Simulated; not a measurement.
O, configuration [He] 2s2 2p4. Method: scalar-relativistic Kohn-Sham, LDA (Slater exchange, Perdew-Wang correlation), spin-polarised, spherical densities, finite nucleus; open shells are filled with parallel spins first; Fermi nuclear charge, rms radius 2.6991 fm; computed with a radial shooting solver on a logarithmic mesh with Libxc functionals.

Local quantities along the radius. ELF = 1/(1 + alpha^2) is the electron localisation function; alpha = (tau - tau_W)/tau_unif compares the Pauli kinetic energy density with that of the uniform gas (summed over spins); 4 pi r^2 rho is in e/bohr. tau is taken from the large components.

| r (bohr) | ELF | alpha | 4 pi r^2 rho |
|---|---|---|---|
| 0.01193 | 1.000 | 0.003568 | 0.4597 |
| 0.01323 | 1.000 | 0.003667 | 0.5541 |
| 0.0148 | 1.000 | 0.003792 | 0.6758 |
| 0.01642 | 1.000 | 0.003926 | 0.8105 |
| 0.01822 | 1.000 | 0.004081 | 0.9694 |
| 0.02038 | 1.000 | 0.004276 | 1.171 |
| 0.02262 | 1.000 | 0.004489 | 1.391 |
| 0.0253 | 1.000 | 0.004759 | 1.667 |
| 0.02807 | 1.000 | 0.005058 | 1.963 |
| 0.03115 | 1.000 | 0.005412 | 2.301 |
| 0.03484 | 1.000 | 0.005872 | 2.713 |
| 0.03866 | 1.000 | 0.006391 | 3.143 |
| 0.0429 | 1.000 | 0.007023 | 3.617 |
| 0.04798 | 1.000 | 0.007868 | 4.174 |
| 0.05324 | 1.000 | 0.008852 | 4.727 |
| 0.05907 | 1.000 | 0.01009 | 5.306 |
| 0.06607 | 1.000 | 0.01182 | 5.943 |
| 0.07332 | 1.000 | 0.01393 | 6.527 |
| 0.08135 | 1.000 | 0.01672 | 7.083 |
| 0.09099 | 1.000 | 0.02082 | 7.619 |
| 0.101 | 0.999 | 0.02612 | 8.029 |
| 0.112 | 0.999 | 0.03362 | 8.324 |
| 0.1253 | 0.998 | 0.04547 | 8.482 |
| 0.139 | 0.996 | 0.06207 | 8.459 |
| 0.1543 | 0.992 | 0.08746 | 8.259 |
| 0.1726 | 0.983 | 0.1313 | 7.848 |
| 0.1915 | 0.962 | 0.1981 | 7.302 |
| 0.2142 | 0.908 | 0.3190 | 6.577 |
| 0.2376 | 0.795 | 0.5084 | 5.832 |
| 0.2637 | 0.601 | 0.8155 | 5.079 |
| 0.2949 | 0.364 | 1.323 | 4.338 |
| 0.3273 | 0.211 | 1.931 | 3.781 |
| 0.3631 | 0.139 | 2.486 | 3.397 |
| 0.4062 | 0.122 | 2.681 | 3.208 |
| 0.4507 | 0.152 | 2.362 | 3.237 |
| 0.5001 | 0.237 | 1.792 | 3.432 |
| 0.5594 | 0.399 | 1.227 | 3.765 |
| 0.6207 | 0.570 | 0.8677 | 4.113 |
| 0.6887 | 0.704 | 0.6487 | 4.426 |
| 0.7703 | 0.790 | 0.5150 | 4.648 |
| 0.8547 | 0.833 | 0.4470 | 4.700 |
| 0.9484 | 0.855 | 0.4119 | 4.581 |
| 1.061 | 0.863 | 0.3989 | 4.268 |
| 1.177 | 0.859 | 0.4049 | 3.836 |
| 1.306 | 0.845 | 0.4276 | 3.312 |
| 1.461 | 0.817 | 0.4730 | 2.701 |
| 1.621 | 0.775 | 0.5394 | 2.140 |
| 1.813 | 0.705 | 0.6463 | 1.589 |
| 2.012 | 0.615 | 0.7918 | 1.152 |
| 2.232 | 0.499 | 1.002 | 0.7979 |
| 2.497 | 0.358 | 1.338 | 0.5101 |
| 2.771 | 0.235 | 1.805 | 0.3200 |
| 3.074 | 0.137 | 2.506 | 0.1905 |
| 3.438 | 0.069 | 3.688 | 0.1025 |
| 3.815 | 0.033 | 5.446 | 0.05413 |
| 4.234 | 0.014 | 8.313 | 0.02679 |
| 4.735 | 0.005 | 13.66 | 0.01159 |
| 5.254 | 0.002 | 22.65 | 0.004908 |

On this mesh the ELF has minima near r = 0.41 bohr, which separate the shells, and maxima near 1.1 (0.86).

Timing: the run behind this took 0.06 s of wall time on one thread (processor not recorded).
